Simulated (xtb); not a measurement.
xtb input:

```bash
xtb mol.xyz --gfn 1 --sp --chrg 0 --uhf 0
```
mol.xyz:
```
4

Bi     0.00044982    -0.00166659     0.25383416
F     -1.37167859    -1.02994141    -0.78467261
F     -0.21263127     1.70933239    -0.76874137
F      1.58016150    -0.66402128    -0.78750108
```

Question: What final total energy does it print?

Answer: -17.67518 Eh (GFN1-xTB).
